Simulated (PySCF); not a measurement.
Screening by computed properties: pick the candidate that meets the target.

All species are isolated and taken at one optimised geometry, non-relativistic unless stated; the electronic structure was computed with PySCF and density fitting.

Dipoles, sizes and rotational constants follow the conformer. The torsions of the flexible species, by atom-mapped SMILES:
- `[CH3:1][C@H:2]([F:3])[CH2:4][SiH2:5][C:6]#[N:7]`: C1–C2–C4–Si5 169°, C2–C4–Si5–C6 174°
- `[CH2:1]=[CH:2][c:3]1[n:4][n:5][c:6]([CH:7]=[O:8])[s:9]1`: C1–C2–C3–N4 0°, N5–C6–C7–O8 180°
- `[CH2:1]=[CH:2][Si:3]1([F:4])[O:5][C:6](=[O:7])[C:8](=[O:9])[O:10]1`: C1–C2–Si3–F4 -170°
- `[N:1]#[C:2][CH2:3][PH:4][CH2:5][C:6]([F:7])([F:8])[F:9]`: C2–C3–P4–C5 -53°, C3–P4–C5–C6 171°, P4–C5–C6–F7 -59°
- `[CH2:1]=[CH:2][PH:3][CH3:4]`: C1–C2–P3–C4 121°
- `[CH3:1][Si@@H:2]([F:3])[N:4]=[C:5]=[O:6]`: C1–Si2–N4–C5 62°

(1) Wanted: static isotropic polarisability between 77 au and 103 au (CAM-B3LYP/def2-SVPD) and HOMO energy above -10.4 eV (CAM-B3LYP/def2-SVPD), at GFN2-xTB geometries. Which candidate meets both?
A. `Cc1cpcc(C)c1`
B. `C=Cc1nnc(C=O)s1`
C. `C=C[Si]1(F)OC(=O)C(=O)O1`
D. `C[C@H](F)C[SiH2]C#N`

(2) Wanted: lowest singlet excitation between 4 eV and 5 eV (TDDFT CAM-B3LYP/def2-SVPD) and electronic spatial extent ⟨r²⟩ about the centre of nuclear charge below 1300 bohr² (CAM-B3LYP/def2-SVPD), at GFN2-xTB geometries. Which candidate meets both?
A. `C(PC)=C`
B. `C[C@H](F)C[SiH2]C#N`
C. `Cc1cpcc(C)c1`
D. `C=CC1=NN=C(C=O)S1`
E. `F[Si]1(C=C)OC(C(=O)O1)=O`
F. `N#CCPCC(F)(F)F`

(3) Wanted: dipole moment below 1.6 D (CAM-B3LYP/def2-SVPD) and lowest triplet excitation (Tamm–Dancoff) below 5 eV (TDA CAM-B3LYP/def2-SVPD), at GFN2-xTB geometries. Which candidate meets both?
A. `p1cc(cc(C)c1)C`
B. `C=Cc1nnc(C=O)s1`
C. `C=C[Si]1(F)OC(=O)C(=O)O1`
D. `C[C@H](F)C[SiH2]C#N`
E. `C=CPC`
F. `C[Si@@H](F)N=C=O`
G. `N#CCPCC(F)(F)F`

## Answers

(1) B. Computed values:
```csv
species,static isotropic polarisability,HOMO energy
C=C[Si]1(F)OC(=O)C(=O)O1,75.5 au,-10.21 eV
C[C@H](F)C[SiH2]C#N,77.7 au,-10.59 eV
C=Cc1nnc(C=O)s1,100.3 au,-8.95 eV
Cc1cpcc(C)c1,105.7 au,-8.00 eV
```

(2) C. Computed values:
```csv
species,lowest singlet excitation,electronic spatial extent ⟨r²⟩ about the centre of nuclear charge
C=CC1=NN=C(C=O)S1,3.63 eV,1472 bohr²
F[Si]1(C=C)OC(C(=O)O1)=O,4.38 eV,1488 bohr²
Cc1cpcc(C)c1,4.78 eV,1197 bohr²
C(PC)=C,5.78 eV,452 bohr²
N#CCPCC(F)(F)F,6.67 eV,1598 bohr²
C[C@H](F)C[SiH2]C#N,7.22 eV,1329 bohr²
```

(3) E. Computed values:
```
                 species  dipole moment  lowest triplet excitation (Tamm–Dancoff)
                   C=CPC         1.16 D                                   4.09 eV
          p1cc(cc(C)c1)C         2.12 D                                   3.15 eV
        C[Si@@H](F)N=C=O         2.78 D                                   6.78 eV
         C=Cc1nnc(C=O)s1         3.33 D                                   2.86 eV
          N#CCPCC(F)(F)F         3.58 D                                   5.40 eV
     C[C@H](F)C[SiH2]C#N         3.96 D                                   6.01 eV
C=C[Si]1(F)OC(=O)C(=O)O1         5.85 D                                   3.81 eV
```

Timing: 7 timed runs behind this (TDDFT CAM-B3LYP/def2-SVPD; inputs of 10 to 17 atoms) took 30 s to 2.5 min of wall time each (median 60 s), on one thread of various AMD EPYC and Arm Neoverse processors (where recorded). Some hosts were shared, so the times are rough.
